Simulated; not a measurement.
All-electron atom: No84+ in [Ar].

Method: non-relativistic Kohn-Sham, LDA (Slater exchange, Perdew-Wang correlation), spin-unpolarised, spherical densities, point nucleus; relativity is left out, which matters for an element this heavy; computed with a radial shooting solver on a logarithmic mesh with Libxc functionals.

Energy parts (hartree):
| part | energy |
|---|---|
| total | -23642.1818 |
| kinetic | 23640.1828 |
| electron-nucleus | -49015.7890 |
| Hartree | 1948.3178 |
| exchange-correlation | -214.8933 |

Orbitals (lengths in bohr, moments of r in powers of bohr):
orbital  occ.  eigenvalue (hartree)  <1/r>
1s          2             -4853.386  101.4
2s          2             -1081.904  24.39
2p          6             -1061.501  24.39
3s          2             -446.7788  10.36
3p          6             -438.6142  10.32

The highest occupied level is 3p at -11935.3 eV. Summed over all electrons, <r^2> = 0.1999 bohr^2, which gives a Langevin (diamagnetic) susceptibility term of -0.158 x 10^-6 cm^3/mol. Virial ratio -V/T = 2.00008. The electron density at the nucleus is 7.656e+05 e/bohr^3. For comparison, the ionisation energy in NIST's Atomic Spectra Database is 12420 eV (theoretical). In exact Kohn-Sham theory the highest level is minus the ionisation energy, but local and semilocal functionals leave it too shallow, through self-interaction and a potential that decays too fast; potentials with the right tail come closer. The density falls to 0.001 e/bohr^3 at r = 0.44 bohr.

The run behind this took 0.04 s on one thread (processor not recorded).
